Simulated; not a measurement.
All-electron atom: Tb48+ in [He] 2s2 2p4 3s2 3p5 4p2 (not the ground configuration).

Method: Dirac Kohn-Sham, SOGGA, spin-unpolarised, spherical densities, finite nucleus; open shells fill j = l - 1/2 first; Fermi nuclear charge, rms radius 5.06 fm; computed with a radial shooting solver on a logarithmic mesh with Libxc functionals.

Energy parts (eV):
part                      energy
total                 -242727.92
kinetic                272080.80
electron-nucleus      -538596.47
Hartree                 27240.88
exchange-correlation    -3453.13

Orbitals (lengths in bohr, moments of r in powers of bohr; <r^-3> diverges for s and p1/2):
orbital  occ.  eigenvalue (eV)  <r^-3>  <1/r>      <r^2>      <r>
1s1/2       2        -55545.88       -  73.10  0.0006309  0.02150
2s1/2       2        -12034.27       -  17.86   0.009430  0.08919
2p1/2       2        -11694.06       -  17.78   0.006779  0.07419
2p3/2       2        -10912.25   10950  15.67   0.007905  0.08078
3s1/2       2        -4671.504       -  7.186    0.05361   0.2167
3p1/2       2        -4540.247       -  7.127    0.04819   0.2038
3p3/2       3        -4338.098    2947  6.554    0.05288   0.2139
3d3/2       0        -4153.920   534.8  6.467    0.03876   0.1832
3d5/2       0        -4103.514   472.8  6.321    0.04003   0.1864
4s1/2       0        -2427.571       -  3.739     0.1887   0.4093
4p1/2       2        -2369.063       -  3.706     0.1813   0.3997
4p3/2       0        -2292.828    1129  3.486     0.1938   0.4135
4f5/2       0        -2112.780   57.30  3.310     0.1314   0.3428
4f7/2       0        -2105.152   55.56  3.286     0.1328   0.3448
5p1/2       0        -1454.362       -  2.272     0.4869   0.6576
5p3/2       0        -1417.443   551.5  2.166     0.5127   0.6750

The highest occupied level is 4p1/2 at -2369.1 eV. The configuration is held as typed, so some empty levels lie below it. The density falls to 0.001 e/bohr^3 at r = 0.93 bohr. The electron density at the nucleus is 6.899e+05 e/bohr^3.

Run time: the run behind this took 0.08 s (wall time) on one thread (processor not recorded).
